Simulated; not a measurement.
The aim was a calculation of HGa, triplet, geometry from GFN2-xTB (such geometries of metal compounds can be far from the true shape) (the spin is typed, not shown lowest) with R2SCAN/3-21G.

The program was given this input:
Input:
```yaml
crystal:
  periodic: [false, false, false]
  atoms:
    - {symbol: Ga, position_ang: [-0.00000000, -0.00000000, -0.05376744]}
    - {symbol: H, position_ang: [0.00000000, 0.00000000, 1.66679062]}
basis:
  gaussian:
    orbitals: 3-21G.json
hamiltonian:
  xc: r2scan
magnetization: {spin_polarized: true, initial_magnetization: 3}
```
The basis file holds 3-21G in the JSON format of the Basis Set Exchange.

Output, abridged:

```
Error: a molecule whose nuclei and cores have a total charge of 32 cannot have a net charge of 0 together with 3 unpaired electrons
```

### Question
Find the mistake and give the fix.

### Answer
initial_magnetization was given the multiplicity, not the unpaired electrons. The program stops before any SCF cycle: `Error: a molecule whose nuclei and cores have a total charge of 32 cannot have a net charge of 0 together with 3 unpaired electrons`. Mend: 2.
```diff
   xc: r2scan
-magnetization: {spin_polarized: true, initial_magnetization: 3}
+magnetization: {spin_polarized: true, initial_magnetization: 2}
```
The mended run converges to -1915.78205 Eh.
